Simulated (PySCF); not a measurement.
# NQR parameters of `COBBr`, CH₄BBrO

Atom-mapped SMILES (the numbers label the heavy atoms): `[CH3:1][O:2][BH:3][Br:4]`. Hydrogens are named by the atom that carries them.

Level of theory for the field gradients with picture change: PBE0/pcJ-1 (dyall-v2z on Br), spin–orbit X2C-1e with SNSO screening, isolated molecule, Gaussian nuclear model, structure from PBE0-D3(BJ)/def2-SVP (PySCF 2.14.0).

Quadrupole moments (barn): 79Br 0.313, 17O -0.02558, 11B 0.04059. With this set bromine couplings come out about 5 to 10 % above microwave values.

(1) Give Vzz, the asymmetry η and eQq/h.

(2) Where would the pure NQR of 79Br at Br4 lie?

(3) What do the heavy atoms' gradients become without picture change, and without relativity?

## Answers

(1) 
```
nucleus  atoms  Vzz (au)     η  eQq/h (MHz)
   79Br    Br4     4.364  0.43        320.9
    17O     O2     1.458  0.24        -8.76
    11B     B3     0.309  0.88         2.95
```

(2) I = 3/2: ν = ½|eQq/h|(1 + η²/3)^½ = 165 MHz, an estimate for the free molecule; solids mostly lie some per cent lower.

(3) 
| atoms | with picture change | without | non-relativistic |
| --- | --- | --- | --- |
| Br4 | 4.364 | 4.509 | 4.075 |

Vzz in au. Without picture change the untransformed operator acts on decoupled orbitals, whose amplitude near the nucleus is too large.

Cost: of two timed runs behind this (PBE0/pcJ-1 Br:dyall-v2z NMR shielding; inputs of 8 atoms), the shorter took 18 s of wall time and the longer 58 s, on one thread of Arm Neoverse V2. The hosts were shared with other jobs, which can slow a run.
